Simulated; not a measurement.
Cu(nacnacMe)(PH3) (C7H16CuN2P). The state is a singlet with charge 0. Geometry r2SCAN-D4/def2-SVP; atoms count from 1.

```xyz
27

Cu    0.7248   -0.6559   -1.0083
N    -1.1243   -0.8710   -0.5310
C    -2.0004   -1.7941   -1.2240
C    -1.6223   -0.1440    0.4705
C    -3.0784   -0.3040    0.8470
C    -0.8750    0.7893    1.2271
C     0.4874    1.1599    1.1366
C     0.9687    2.1993    2.1244
N     1.3484    0.6527    0.2526
C     2.7202    1.1200    0.2705
H    -2.4398   -2.5602   -0.5551
H    -1.4294   -2.3256   -1.9988
H    -2.8482   -1.2892   -1.7282
H    -3.7391   -0.0828   -0.0082
H    -3.2993   -1.3413    1.1508
H    -3.3541    0.3611    1.6749
H    -1.4387    1.3019    2.0088
H     0.1539    2.5427    2.7740
H     1.3912    3.0771    1.6071
H     1.7728    1.7984    2.7647
H     3.2195    0.9652    1.2471
H     2.8109    2.1991    0.0352
H     3.3012    0.5714   -0.4845
P     1.8058   -1.6113   -2.5815
H     1.4299   -2.8710   -3.1480
H     3.1933   -1.9471   -2.4876
H     1.9210   -0.9407   -3.8360
```

Single mean-field runs in def2-TZVP are fitted with def2-universal-jkfit.

Question: Estimate the Mulliken populations from the PBE0/def2-TZVP orbitals of the program.

Answer: 
```tsv
atom	charge (e)	d electrons
Cu1	-0.08	9.76
N2	-0.18	–
C3	-0.33	–
C4	0.25	–
C5	-0.39	–
C6	-0.41	–
C7	0.25	–
C8	-0.39	–
N9	-0.18	–
C10	-0.33	–
H11	0.12	–
H12	0.12	–
H13	0.12	–
H14	0.13	–
H15	0.13	–
H16	0.13	–
H17	0.09	–
H18	0.13	–
H19	0.13	–
H20	0.13	–
H21	0.12	–
H22	0.12	–
H23	0.12	–
P24	-0.08	–
H25	0.10	–
H26	0.10	–
H27	0.10	–
```
Mulliken values and Mayer orders depend strongly on the basis.

Question: And the Mayer bond orders between bonded heavy atoms (over 0.3)?

Answer: Cu1–N2 0.70 (1.92 Å); Cu1–N9 0.70 (1.92 Å); Cu1–P24 0.90 (2.13 Å); N2–C3 1.00 (1.45 Å); N2–C4 1.49 (1.33 Å); C4–C5 0.96 (1.51 Å); C4–C6 1.38 (1.41 Å); C6–C7 1.38 (1.41 Å); C7–C8 0.96 (1.51 Å); C7–N9 1.49 (1.33 Å); N9–C10 1.00 (1.45 Å).
